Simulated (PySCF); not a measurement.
Results of a calculation; reference values are marked as such.
## C2H6FGeO2

C2H6FGeO2 is a small molecule (built as: Ge site whose three back bonds go to F, OCH3, OCH3), neutral, doublet. The structure, one conformer, was relaxed in the gas phase by PBE0-D3(BJ)/def2-SVP. No frequency run checks that it is a minimum.

SMILES: C[O][Ge]([F])[O]C

```xyz
12

Ge   -0.297    1.118   -0.517
F    -0.822    2.257    0.700
O    -1.706    0.082   -0.812
C    -1.568   -1.259   -1.218
O     0.904    0.068    0.278
C     1.847    0.562    1.197
H    -2.529   -1.763   -1.029
H    -0.777   -1.785   -0.657
H    -1.351   -1.344   -2.297
H     2.747    0.953    0.691
H     2.160   -0.274    1.842
H     1.430    1.357    1.839
```
Atom numbers follow the order of the file, from 1.

EPR values by unrestricted B3LYP, IGLO-III on C F O, def2-TZVP-core on Ge, pcH-1 on H (-core: s and p functions uncontracted, three tight s functions added).

(1) Predict g and the largest hyperfine couplings. Where does the spin sit?

(2) How do the isotropic couplings move with BHandHLYP?

## Answers

(1) g = 1.9953, 2.0016, 2.0026. The spin sits on Ge1 (65 %, bonded to 1 F + 2 O) by Mulliken populations.
```tsv
atom	isotope	isotropic (MHz)	dipolar, principal values (MHz)
F2	19F	300.2	-165.6, -161.8, 327.4
Ge1	73Ge	-467.8	-38.1, 18.5, 19.6
O3	17O	-50.4	-56.0, 27.7, 28.3
O5	17O	-40.9	-55.7, 27.6, 28.1
H11	1H	20.9	-2.4, -0.9, 3.3
H7	1H	20.5	-2.5, -0.8, 3.3
```

(2) F2 300.2 to 328.8 MHz, Ge1 -467.8 to -507.8 MHz, O3 -50.4 to -57.4 MHz, O5 -40.9 to -49.1 MHz.

Hyperfine couplings lack scalar relativity, which matters from Cu on.

Cost: of two timed runs behind this (inputs of 12 atoms), the shorter took 3.6 min of wall time and the longer 3.7 min, on one thread of Arm Neoverse V1. The hosts were shared, so the times are rough.
